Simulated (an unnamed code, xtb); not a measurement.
Species: HSO, charge 0, multiplicity 2. SMILES: [O]S

Atoms: S1, O2, H3. Bonds: S1-O2, S1-H3.

Optimised bond lengths (Å) and angles (degrees) at several levels: GFN-FF with xtb; GFN1-xTB with xtb; r2SCAN/def2-TZVP with the unnamed code; B3LYP-D3(BJ)/def2-TZVP with the unnamed code; PBE0/def2-TZVP with the unnamed code; wB97X-V/def2-TZVP with the unnamed code; MP2/def2-TZVP with the unnamed code.

| coordinate | GFN-FF | GFN1-xTB | r2SCAN/def2-TZVP | B3LYP-D3(BJ)/def2-TZVP | PBE0/def2-TZVP | wB97X-V/def2-TZVP | MP2/def2-TZVP |
|---|---|---|---|---|---|---|---|
| S1-O2 | 1.440 | 1.496 | 1.504 | 1.505 | 1.496 | 1.497 | 1.468 |
| S1-H3 | 1.360 | 1.352 | 1.380 | 1.377 | 1.375 | 1.368 | 1.371 |
| O2-S1-H3 | 85.4 | 101.1 | 104.7 | 104.5 | 104.5 | 104.2 | 106.3 |
